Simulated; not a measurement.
Results of a calculation; reference values are marked as such.
Q: All-electron atom: Bh3+ in [Rn] 5f14 6d4. Code: a radial shooting solver on a logarithmic mesh with Libxc functionals. Model: Dirac Kohn-Sham, LDA (Slater exchange, VWN5 correlation), spin-unpolarised, spherical densities, point nucleus; open shells fill j = l - 1/2 first. Some entries of the table are withheld. Estimate them.

orbital  occ.  eigenvalue (eV)  <r> (bohr)
1s1/2       2        -170070.8     0.01063
2s1/2       2        -33823.48     0.04376
2p1/2       2        -32732.70     0.03452
2p3/2       4        -24321.30     0.04707
3s1/2       2              (1)         (2)
3p1/2       2        -8465.956      0.1074
3p3/2       4        -6452.676      0.1298
3d3/2       4        -5744.609      0.1109
3d5/2       6        -5382.561      0.1171
4s1/2       2        -2502.821      0.2481
4p1/2       2        -2275.828      0.2445
4p3/2       4        -1712.739      0.2862
4d3/2       4        -1373.635      0.2782
4d5/2       6        -1278.858      0.2896
4f5/2       6              (3)      0.2697
4f7/2       8              (4)      0.2750
5s1/2       2        -635.2637      0.4957
5p1/2       2        -538.1596      0.5072
5p3/2       4        -382.4535      0.5920
5d3/2       4        -245.3026      0.6345
5d5/2       6        -222.8732      0.6615
6s1/2       2        -125.5997       1.052
6p1/2       2         -93.8108       1.144
5f5/2       6         -65.7484      0.8213
6p3/2       4         -65.7109       1.391
5f7/2       8         -61.6516      0.8434
6d3/2       4         -31.8757       1.858
7s1/2       0         -31.2422       2.474
6d5/2       0         -29.7638       1.961
7p1/2       0         -23.9616       2.838
7p3/2       0         -19.7383       3.328
7d3/2       0         -11.9527       4.569
7d5/2       0         -11.5349       4.730
6f5/2       0         -10.1928       4.152
6f7/2       0         -10.1190       4.200

A: 
(1) 3s1/2 eigenvalue (eV): -8953.396
(2) 3s1/2 <r> (bohr): 0.1154
(3) 4f5/2 eigenvalue (eV): -832.1590
(4) 4f7/2 eigenvalue (eV): -804.8305

The run behind this needed 0.33 s of wall time on one thread (processor not recorded).
